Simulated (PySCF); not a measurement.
**A parent and its derivatives**

Method used: TDDFT CAM-B3LYP/def2-SVPD, vertical, gas phase, core orbitals frozen in the response (PySCF 2.14.0, density-fitted response routines). Geometries: GFN2-xTB; one conformer of each isolated species. Triplets are in the Tamm–Dancoff approximation.

Parent: `F[SiH2][SiH2]O[SiH3]`, with lowest singlet excitation energy 5.91 eV, LUMO energy -0.22 eV, S1–T1 gap 0.66 eV, lowest triplet energy 5.25 eV, HOMO energy -9.58 eV. Its spectrum: 210 nm (f 0.030); 186 nm (f 0.004); 171 nm (f 0.000); 168 nm (f 0.037); 167 nm (f 0.023).

Shifts from the parent:

| change | SMILES | Δ S1 (eV) | Δ LUMO (eV) | Δ S1−T1 (eV) | Δ T1 (eV) | Δ HOMO (eV) |
| --- | --- | --- | --- | --- | --- | --- |
| H on Si replaced by CH3 | C[SiH2]O[SiH2][SiH2]F | -0.01 | +0.09 | 0.00 | -0.01 | +0.10 |
| H on Si replaced by ethynyl | C#C[SiH2]O[SiH2][SiH2]F | -0.08 | -0.09 | +0.14 | -0.22 | +0.04 |
| H on Si replaced by C2H5 | CC[SiH2]O[SiH2][SiH2]F | +0.02 | +0.11 | 0.00 | +0.02 | +0.20 |
| H on Si replaced by vinyl | C=C[SiH2]O[SiH2][SiH2]F | -0.04 | +0.02 | +0.86 | -0.90 | +0.15 |
| H on Si replaced by CH2SiH3 | F[SiH2][SiH2]O[SiH2]C[SiH3] | +0.03 | +0.07 | +0.02 | +0.01 | +0.11 |
| H on Si replaced by F | F[SiH2]O[SiH2][SiH2]F | +0.17 | -0.01 | +0.10 | +0.07 | -0.27 |
| H on Si replaced by CHO | O=C[SiH2]O[SiH2][SiH2]F | -2.57 | -0.77 | +0.02 | -2.59 | +0.63 |

Task: Predict the same shifts for this change: H on Si replaced by CH2F (`FC[SiH2]O[SiH2][SiH2]F`).

Result: Δ lowest singlet excitation energy +0.03 eV, Δ LUMO energy +0.08 eV, Δ S1–T1 gap +0.04 eV, Δ lowest triplet energy -0.01 eV, Δ HOMO energy +0.11 eV. Spectrum: 209 nm (f 0.030); 186 nm (f 0.004); 172 nm (f 0.011); 170 nm (f 0.021); 168 nm (f 0.030). S1 falls most with H on Si replaced by CHO (-2.57 eV), and it rises most with H on Si replaced by F (+0.17 eV). S1 is simply the lowest singlet of each species and needn't be the same kind of state throughout. Over these 8 changes the shifts of S1 and of the HOMO–LUMO gap correlate with r = 0.98.

Lowest levels of each derivative:
- `C[SiH2]O[SiH2][SiH2]F`: 5.90 eV (f 0.029); 6.69 eV (f 0.002); 7.24 eV (f 0.011)
- `C#C[SiH2]O[SiH2][SiH2]F`: 5.83 eV (f 0.023); 5.97 eV (f 0.002); 6.32 eV (f 0.004)
- `CC[SiH2]O[SiH2][SiH2]F`: 5.93 eV (f 0.026); 6.66 eV (f 0.004); 7.25 eV (f 0.003)
- `C=C[SiH2]O[SiH2][SiH2]F`: 5.87 eV (f 0.026); 6.65 eV (f 0.003); 6.67 eV (f 0.002)
- `FC[SiH2]O[SiH2][SiH2]F`: 5.93 eV (f 0.030); 6.68 eV (f 0.004); 7.21 eV (f 0.011)
- `F[SiH2][SiH2]O[SiH2]C[SiH3]`: 5.94 eV (f 0.032); 6.73 eV (f 0.005); 7.27 eV (f 0.002)
- `F[SiH2]O[SiH2][SiH2]F`: 6.08 eV (f 0.034); 6.85 eV (f 0.006); 7.33 eV (f 0.001)
- `O=C[SiH2]O[SiH2][SiH2]F`: 3.34 eV (f 0.001); 5.91 eV (f 0.040); 5.95 eV (f 0.000)

Cost: 9 timed runs behind this (TDDFT CAM-B3LYP/def2-SVPD; inputs of 12 to 18 atoms) took 40 s to 2.5 min of wall time each (median 60 s), on one thread of Arm Neoverse N1 or Arm Neoverse V1. The hosts were shared, so the times are rough.
